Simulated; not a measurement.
Reactions of C₂H₇BFNO, SMILES `NBOCCF`.

Computed with an electronic-structure code on PBE0-D4/def2-TZVP structures; ΔE is electronic, products minus reactants. CBS: MP2 limit from def2 TZ/QZ plus the TZ coupled-cluster correction, frozen cores. This one scheme is used for every species, atoms too. Functionals use def2-TZVPP. Open shells (•) are unrestricted, without spin–orbit coupling. Spin–orbit coupling would lower the free atoms: a little for B, C, F, O. Each species was taken in one conformer, which may not be the lowest.

```json
{"reaction": "`NBOCCF` → B• + 2 C• + F• + 7 H• + N• + O•", "r2SCAN-D4 (kcal/mol)": "1237.2"}
{"reaction": "`NBOCCF` + `CC(F)S` → `NBS` + `CC(F)OCCF`", "r2SCAN-D4 (kcal/mol)": "8.4"}
{"reaction": "`NBOCCF` + `OC(F)(F)F` → `FCCOC(F)(F)F` + `NBO`", "r2SCAN-D4 (kcal/mol)": "0.5"}
{"reaction": "`NBOCCF` → `NBOCF` + `[CH2]` (triplet)", "r2SCAN-D4 (kcal/mol)": "92.9"}
{"reaction": "`NBOCCF` + H–F → `FCCF` + `NBO`", "r2SCAN-D4 (kcal/mol)": "-0.8"}
{"reaction": "`NBOCCF` + H–F → `NBOCF` + `CF`", "r2SCAN-D4 (kcal/mol)": "5.5"}
```

(1) Give the CCSD(T)/CBS values in the same order. (Estimate.)

Largest T1 diagnostic: 0.014, for B•.

Results:

(1) The program gave: 1232.2, 9.2, -0.1, 98.7, 1.6, 8.4 kcal/mol.

Wall times of runs on species here: PBE0-D4/def2-TZVP vibrational analysis (8 runs), 1.2 s to 4.3 min each. They ran on 2 to 4 threads of various AMD EPYC, Arm Neoverse and Intel Xeon processors (where recorded). Some shared hosts; development build.
